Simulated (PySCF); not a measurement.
Ranking problems on computed properties.

Each SMILES stands for a single optimised conformer of the isolated species, non-relativistic unless stated; the electronic structure was computed with PySCF and density fitting.

The conformers computed, where there is a choice (atom-mapped SMILES and torsion angles):
- `[N:1]#[C:2][C:3]([F:4])([F:5])[C@@H:6]1[CH2:7][CH:8]=[CH:9][O:10]1`: C2–C3–C6–C7 61°
- `[CH2:1]=[CH:2][CH2:3][P@H:4](=[O:5])[CH2:6][CH3:7]`: C1–C2–C3–P4 -111°, C2–C3–P4–O5 -179°, C3–P4–C6–C7 -175°
- `[CH2:1]=[CH:2][P@@H:3](=[O:4])[CH2:5][CH2:6][CH3:7]`: C1–C2–P3–O4 -3°, C2–P3–C5–C6 -171°, P3–C5–C6–C7 -64°
- `[CH3:1][CH2:2][c:3]1[cH:4][c:5]([CH3:6])[nH:7][n:8]1`: C1–C2–C3–C4 71°
- `[CH2:1]=[C:2]([C:3]#[N:4])/[C:5]([F:6])=[CH:7]/[CH2:8][CH3:9]`: C1–C2–C5–F6 0°, C5–C7–C8–C9 -122°
- `[CH2:1]=[CH:2]/[C:3](=[CH:4]/[CH3:5])[C:6](=[O:7])[Cl:8]`: C1–C2–C3–C4 -165°, C2–C3–C6–O7 -124°
- `[CH3:1]/[CH:2]=[P:3]\[CH2:4][CH2:5][CH2:6][OH:7]`: C2–P3–C4–C5 77°, P3–C4–C5–C6 62°, C4–C5–C6–O7 -179°, H–O7–C6–C5 -60°
- `[CH2:1]=[CH:2][P@H:3](=[O:4])[CH:5]([CH3:6])[CH3:7]`: C1–C2–P3–O4 3°, C2–P3–C5–C6 -169°
- `[NH2:1][CH2:2][c:3]1[cH:4][cH:5][cH:6][cH:7][c:8]1[F:9]`: N1–C2–C3–C4 -3°, H–N1–C2–C3 -60°, H–N1–C2–C3 61°

The conformers of `O=C(Cl)C1=CCCC1` aren't listed.

**Question.** Rank by lowest triplet excitation (Tamm–Dancoff), highest first (TDA B3LYP/def2-SVPD at GFN2-xTB geometries).
A. `CC(Cl)(Cl)Cl`
B. `C=C/C(=C/C)C(=O)Cl`
C. `C=CC[P@H](=O)CC`
D. `N#CC(F)(F)[C@@H]1CC=CO1`
E. `C=C(C#N)/C(F)=C/CC`
F. `C1CC(C(=O)Cl)=CC1`
G. `Cc1cc(CC)n[nH]1`
H. `C=C[P@@H](=O)CCC`

**Answer.** A (5.65 eV), G (4.59 eV), H (4.46 eV), C (4.35 eV), D (4.10 eV), F (3.33 eV), B (3.14 eV), E (2.94 eV).

**Question.** By how much do the two ends of that ranking differ?

**Answer.** By 2.71 eV, between `CC(Cl)(Cl)Cl` and `C=C(C#N)/C(F)=C/CC`.

**Question.** Rank by lowest singlet excitation, lowest first (TDDFT B3LYP/def2-SVPD at GFN2-xTB geometries).
A. `Cc1pcpcc1F`
B. `C=C/C(=C/C)C(=O)Cl`
C. `C=C[P@H](=O)C(C)C`
D. `C/C=P\CCCO`

**Answer.** A (4.01 eV), B (4.27 eV), D (4.48 eV), C (5.55 eV).

**Question.** Rank by dipole moment, highest first (B3LYP/def2-SVPD at GFN2-xTB geometries).
A. `C=C(C#N)/C(F)=C/CC`
B. `C=C/C(=C/C)C(=O)Cl`
C. `CC(Cl)(Cl)Cl`
D. `CCC1=NNC(C)=C1`
E. `C=CC[P@H](=O)CC`
F. `c1pcpc(c1F)C`
G. `C=C[P@@H](=O)CCC`

**Answer.** E (4.09 D), G (3.73 D), B (3.10 D), A (2.62 D), D (2.45 D), C (1.86 D), F (0.53 D).

**Question.** By how much do the two ends of that ranking differ?

**Answer.** By 3.56 D, between `C=CC[P@H](=O)CC` and `Cc1pcpcc1F`.

**Question.** Rank by smallest rotational constant, highest first (GFN2-xTB).
A. `CC/C=C(/C(C#N)=C)F`
B. `CC(Cl)(Cl)Cl`
C. `NCc1ccccc1F`
D. `N#CC(F)(F)[C@@H]1CC=CO1`
E. `C=C[P@H](=O)C(C)C`

**Answer.** B (1.717 GHz), E (1.334 GHz), D (1.106 GHz), C (0.936 GHz), A (0.763 GHz).

**Question.** Give the two extremes of that set in cm⁻¹.

**Answer.** `C=C(C#N)/C(F)=C/CC`: 0.0254 cm⁻¹; `CC(Cl)(Cl)Cl`: 0.0573 cm⁻¹.

**Question.** Rank by HOMO energy, highest first (B3LYP/def2-SVPD at GFN2-xTB geometries).
A. `C=C/C(=C/C)C(=O)Cl`
B. `N#CC(F)(F)[C@@H]1CC=CO1`
C. `C=C(C#N)/C(F)=C/CC`
D. `CC(Cl)(Cl)Cl`
E. `CCc1n[nH]c(C)c1`

**Answer.** E (-6.54 eV), B (-6.77 eV), A (-6.96 eV), C (-7.14 eV), D (-8.49 eV).

**Question.** Rank by HOMO–LUMO gap, highest first (B3LYP/def2-SVPD at GFN2-xTB geometries).
A. `CC(Cl)(Cl)Cl`
B. `N#CC(F)(F)[C@@H]1CC=CO1`
C. `C=C[P@@H](=O)CCC`
D. `CC1=PC=PC=C1F`
E. `CCc1cc(C)[nH]n1`
F. `C=C[P@H](=O)C(C)C`
G. `CC/C=C(/C(C#N)=C)F`

**Answer.** A (7.38 eV), E (6.88 eV), C (6.65 eV), F (6.49 eV), B (5.87 eV), G (4.96 eV), D (4.78 eV).

Time and hardware: 12 timed runs behind this (inputs of 8 to 18 atoms) took 14 s to 2.3 min of wall time each (median 66 s), on one thread of various Arm Neoverse processors (where recorded). Some hosts were shared with other jobs, which can slow a run.
